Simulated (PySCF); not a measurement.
C6H15B, triplet, at a GFN2-xTB geometry (a higher spin typed on purpose: for a closed-shell molecule this is an excited state) (in this run its highest filled SCF level lies above zero, so its values depend strongly on the basis, on diffuse functions most of all); BLYP/STO-3G (PySCF).

Starting point, a job that works:

PySCF was given this input:
```python
from pyscf import gto, scf, dft

mol = gto.M(
    atom='''
B    -0.181856   -0.500900    0.053136
C     1.155142    0.275947   -0.661981
C     1.279813   -0.181552   -2.095729
H     2.040493    0.004697   -0.093382
H     1.005636    1.353756   -0.603999
H     0.428657    0.136153   -2.690546
H     1.365537   -1.263702   -2.158639
H     2.182370    0.256254   -2.530067
C    -1.569662   -0.078503   -0.636869
C    -1.899227    1.423132   -0.631325
H    -2.359889   -0.591587   -0.074948
H    -1.671232   -0.437479   -1.664775
H    -1.206854    1.971376   -1.267499
H    -1.831391    1.828018    0.376585
H    -2.907595    1.603986   -1.005222
C     0.092548   -0.155232    1.645981
C     1.031260   -1.106512    2.365679
H    -0.915897   -0.258145    2.053852
H     0.423084    0.873189    1.818990
H     2.047198   -1.016754    1.985062
H     0.708904   -2.137679    2.240882
H     1.061017   -0.881262    3.433491
''',
    basis='sto-3g',
    charge=0,
    spin=2,
    verbose=4,
)

mf = dft.UKS(mol)
mf.xc = 'blyp'
mf.kernel()
```

It converges to -259.00130 Eh.

Edit:
```diff
     charge=0,
-    spin=2,
 )
```

Question: What happens when this is run?

Answer: spin was left out for an open shell. The run ends without an error, but with the wrong result: -259.12640 Eh against -259.00130 Eh for the correct input (-78.5 kcal/mol). Signs: electrons (alpha, beta) 28, 28 in place of 29, 27; <S^2> 0.00 in place of 2.00.

Edit:
```diff
 mf.xc = 'blyp'
+mf.grids.level = 0
 mf.kernel()
```

Question: What does the program do after this edit?

Answer: grids.level = 0 is too coarse. The run ends without an error, but with the wrong result: -259.01806 Eh against -259.00130 Eh for the correct input (-10.52 kcal/mol). Signs: electrons on the grid 55.996 in place of 56.000.

Edit:
```diff
     spin=2,
+    unit='Bohr',
 )
```

Question: What happens when this is run?

Answer: unit='Bohr' was typed over coordinates in ångström. The run ends without an error, but with the wrong result: -241.33095 Eh against -259.00130 Eh for the correct input (17.67 Eh). Signs: nuclear repulsion 563.06 Eh in place of 297.96 Eh.

Edit:
```diff
     spin=2,
+    max_memory=4,
 )
```

Question: Predict the outcome of the edited job.

Answer: max_memory was typed in GB, but PySCF reads MB. The program accepts it and gives the same energy as the correct input, -259.00130 Eh, so here the slip does no harm.

Edit:
```diff
     atom='''
-B    -0.181856   -0.500900    0.053136
-C     1.155142    0.275947   -0.661981
-C     1.279813   -0.181552   -2.095729
-H     2.040493    0.004697   -0.093382
-H     1.005636    1.353756   -0.603999
-H     0.428657    0.136153   -2.690546
-H     1.365537   -1.263702   -2.158639
-H     2.182370    0.256254   -2.530067
-C    -1.569662   -0.078503   -0.636869
-C    -1.899227    1.423132   -0.631325
-H    -2.359889   -0.591587   -0.074948
-H    -1.671232   -0.437479   -1.664775
-H    -1.206854    1.971376   -1.267499
-H    -1.831391    1.828018    0.376585
-H    -2.907595    1.603986   -1.005222
-C     0.092548   -0.155232    1.645981
-C     1.031260   -1.106512    2.365679
-H    -0.915897   -0.258145    2.053852
-H     0.423084    0.873189    1.818990
-H     2.047198   -1.016754    1.985062
-H     0.708904   -2.137679    2.240882
-H     1.061017   -0.881262    3.433491
+B    -0.34365752   -0.94656406    0.10041184
+C     2.18290167    0.52146516   -1.25096345
+C     2.41849529   -0.34308371   -3.96035462
+H     3.85597333    0.00887640   -0.17646680
+H     1.90037641    2.55822880   -1.14139335
+H     0.81004407    0.25729271   -5.08439450
+H     2.58049126   -2.38805148   -4.07923602
+H     4.12408132    0.48424965   -4.78113410
+C    -2.96623078   -0.14834968   -1.20350857
+C    -3.58901854    2.68932972   -1.19303044
+H    -4.45954303   -1.11793762   -0.14163184
+H    -3.15817119   -0.82671546   -3.14596975
+H    -2.28062395    3.72536139   -2.39522524
+H    -3.46082802    3.45445375    0.71164314
+H    -5.49455746    3.03109476   -1.89959352
+C     0.17489000   -0.29334678    3.11045396
+C     1.94879872   -2.09100473    4.47048607
+H    -1.73079409   -0.48782282    3.88121772
+H     0.79951217    1.65008776    3.43739290
+H     3.86864262   -1.92138599    3.75122390
+H     1.33963424   -4.03962768    4.23465358
+H     2.00503224   -1.66534405    6.48835683
 ''',
```

Question: What does the program do after this edit?

Answer: Coordinates in bohr were typed where the program reads ångström. The run doesn't converge: `SCF not converged.`.
